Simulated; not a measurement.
The gradient vanishes at this geometry of GaH4.

```xyz
5

Ga     0.0000     0.0000     0.0000
H      1.6169     0.0000     0.0000
H      0.0000     1.6169     0.0000
H     -1.6169     0.0000     0.0000
H      0.0000    -1.6169     0.0000
```
Charge 0, spin multiplicity 2.

Problem. Is this stationary point a minimum or a saddle point for frozen-core MP2/def2-TZVP, unrestricted? Give the evidence from the Hessian.

Solution. First-order saddle, 728i cm⁻¹ (smaller imaginary values count as noise). Harmonic wavenumbers (cm⁻¹): 728i, 11i, 11i, 674, 956, 1296, 1756, 1756, 1830. The lowest imaginary mode moves mainly H2, H3, H4, H5. Stepping along it and relaxing lowers the energy by 0.399 eV: the bonds are kept, in a shape that is four-coordinate with largest angles of 142° and 142° (that point against this one: sorted bond angles differing by up to 38°), and the point group is then D2d (minimum). Another start of this set ends 0.48 eV lower than the final point (GaH3 + H, closest contact Ga···H 2.48 Å; C3v). At the final point <S²> of the reference = 0.80.
